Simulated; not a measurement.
Reactions of CH₄OZn (`O[CH2][ZnH]`).

Isolated molecules relaxed with PBE0-D4/def2-TZVP; ΔE leaves out vibrations. CBS: MP2 limit from def2 TZ/QZ plus the TZ coupled-cluster correction, frozen cores. This one scheme is used for every species. Functionals use def2-TZVPP. For Ge outer-core shells are correlated without core-valence functions, which leaves a few kJ/mol of doubt a bond. Scalar relativity is left out up to krypton. Each species was taken in one conformer, which may not be the lowest.

```json
{"reaction": "`O[CH2][ZnH]` + `OC(F)F` → `FC(F)[O][ZnH]` + CH₃OH", "CCSD(T)/CBS(def2) (kJ/mol)": "-122"}
{"reaction": "`O[CH2][ZnH]` + `[CH3][Zn][N](C)C` → `C[N](C)[ZnH]` + `[CH3][Zn][CH2]O`", "CCSD(T)/CBS(def2) (kJ/mol)": "-2"}
{"reaction": "`O[CH2][ZnH]` + `CC(O)F` → `CC(F)OCO` + `[ZnH2]`", "CCSD(T)/CBS(def2) (kJ/mol)": "-4"}
{"reaction": "`O[CH2][ZnH]` + `[SiH3]Cl` → `Cl[SiH2][ZnH]` + CH₃OH", "CCSD(T)/CBS(def2) (kJ/mol)": "-61"}
{"reaction": "`O[CH2][ZnH]` + `C[SiH2]O` → `C[SiH2][O][ZnH]` + CH₃OH", "CCSD(T)/CBS(def2) (kJ/mol)": "-123"}
{"reaction": "`O[CH2][ZnH]` + `BNC` → `B[N](C)[ZnH]` + CH₃OH", "CCSD(T)/CBS(def2) (kJ/mol)": "?"}
{"reaction": "`O[CH2][ZnH]` + NH₃ → `N[CH2][ZnH]` + H₂O", "CCSD(T)/CBS(def2) (kJ/mol)": "-24"}
{"reaction": "`O[CH2][ZnH]` + `[OH][GeH3]` → `[ZnH][O][GeH3]` + CH₃OH", "CCSD(T)/CBS(def2) (kJ/mol)": "-111"}
{"reaction": "`O[CH2][ZnH]` + H–F → `F[CH2][ZnH]` + H₂O", "CCSD(T)/CBS(def2) (kJ/mol)": "?"}
{"reaction": "`O[CH2][ZnH]` + NH₃ → `[NH2][ZnH]` + CH₃OH", "CCSD(T)/CBS(def2) (kJ/mol)": "?"}
```

(1) Fill in the missing values. (Best estimate.)

Largest T1 diagnostic: 0.016, for `[ZnH2]`.

Answers

(1) The calculation gave: `O[CH2][ZnH]` + `BNC` → `B[N](C)[ZnH]` + CH₃OH: -64.4 kJ/mol; `O[CH2][ZnH]` + H–F → `F[CH2][ZnH]` + H₂O: -8.5 kJ/mol; `O[CH2][ZnH]` + NH₃ → `[NH2][ZnH]` + CH₃OH: -63.6 kJ/mol.

Wall-clock times of runs on species here (2 to 14 atoms): PBE0-D4/def2-TZVPP single point (24 runs), 0.15 to 10 s each on 2 to 4 threads, plus one NVIDIA H100 GPU for one of the runs; PBE0-D4/def2-TZVP vibrational analysis (21 runs), 0.8 s to 3.9 min each on 2 to 4 threads, plus one NVIDIA H100 GPU for 2 of the runs. They ran on various AMD EPYC, Arm Neoverse and Intel Xeon processors (where recorded). Some hosts and some GPUs were shared, and the program was a development build.
